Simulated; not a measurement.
# Ligand exchange: SiH(CH3)2Br + SnHBr3 → SiH2(CH3)2 + SnBr4

Species: SiH(CH3)2Br, singlet; SnHBr3 `[Br][SnH]([Br])[Br]`, singlet; SiH2(CH3)2 (dimethylsilane), singlet; SnBr4 (stannic bromide) `[Br][Sn]([Br])([Br])[Br]`, singlet. The partners trade Br for H: Si–Br and Sn–H bonds give way to Si–H and Sn–Br.

Shapes, held fixed at every level: PBE0-D4/def2-TZVP. Programs: an electronic-structure code. The zero-point and thermal change to 298 K, harmonic and unscaled (PBE0-D4/def2-TZVP), is +2.3 kJ/mol.

```json
{"level": "PBE-D4/def2-TZVPP", "kind": "GGA", "ΔH(298 K) (kJ/mol)": "+12.2", "less CCSD(T)/def2-TZVPP": "-4.0", "core time (sum over the molecules)": "76 s"}
{"level": "BHLYP-D4/def2-TZVPP", "kind": "global hybrid", "ΔH(298 K) (kJ/mol)": "+10.1", "less CCSD(T)/def2-TZVPP": "-6.1", "core time (sum over the molecules)": "1.9 min"}
{"level": "PBE0-D4/def2-TZVPP", "kind": "global hybrid", "ΔH(298 K) (kJ/mol)": "+15.0", "less CCSD(T)/def2-TZVPP": "-1.2", "core time (sum over the molecules)": "96 s"}
{"level": "r2SCAN0-D4/def2-TZVPP", "kind": "global hybrid", "ΔH(298 K) (kJ/mol)": "+17.3", "less CCSD(T)/def2-TZVPP": "+1.1", "core time (sum over the molecules)": "2.6 min"}
{"level": "wB97M-V/def2-TZVPP", "kind": "range-separated hybrid", "ΔH(298 K) (kJ/mol)": "+18.4", "less CCSD(T)/def2-TZVPP": "+2.2", "core time (sum over the molecules)": "5.8 min"}
{"level": "wB97X-V/def2-TZVPP", "kind": "range-separated hybrid", "ΔH(298 K) (kJ/mol)": "+16.9", "less CCSD(T)/def2-TZVPP": "+0.7", "core time (sum over the molecules)": "3.5 min"}
{"level": "CCSD/def2-SVP", "kind": "coupled cluster or CI", "ΔH(298 K) (kJ/mol)": "+7.0", "less CCSD(T)/def2-TZVPP": "-9.2", "core time (sum over the molecules)": "–"}
{"level": "CCSD(T)/def2-TZVPP", "kind": "coupled cluster or CI", "ΔH(298 K) (kJ/mol)": "+16.2", "less CCSD(T)/def2-TZVPP": "0.0", "core time (sum over the molecules)": "32 min"}
```

The highest level, CCSD(T)/def2-TZVPP, gives ΔH(298 K) = +16.2 kJ/mol; the levels span +7.0 to +18.4. The column of differences is taken from that level and isn't an error. No measured value is set beside it here. For atoms past krypton def2 sets carry core potentials with scalar relativity. Relativity is left out for Br. Outer-core shells of Br, Sn are correlated, in sets that cover them unevenly. Core time is wall time times threads, on shared x86 and Arm servers, and rough.

Run times: 36 timed runs behind this (inputs of 5 to 11 atoms) needed 1.9 s to 6 min of wall time each (median 13 s), on 2 to 4 threads of various AMD EPYC and Intel Xeon processors (where recorded), plus one NVIDIA H100 GPU for 3 of the runs. For example: PBE-D4/def2-TZVPP single point (4 runs), 2.1 to 12 s each on 2 to 4 threads; BHLYP-D4/def2-TZVPP single point (4 runs), 2.3 to 18 s each on 2 to 4 threads; wB97X-V/def2-TZVPP single point (4 runs), 6 to 32 s each on 2 to 4 threads; PBE0-D4/def2-TZVP vibrational analysis (4 runs), 48 s to 4.9 min each on 2 to 4 threads, plus one NVIDIA H100 GPU for one of the runs. The times give a sense of scale, and aren't a controlled comparison. Some hosts and some GPUs were shared with other jobs. The program was a development build.
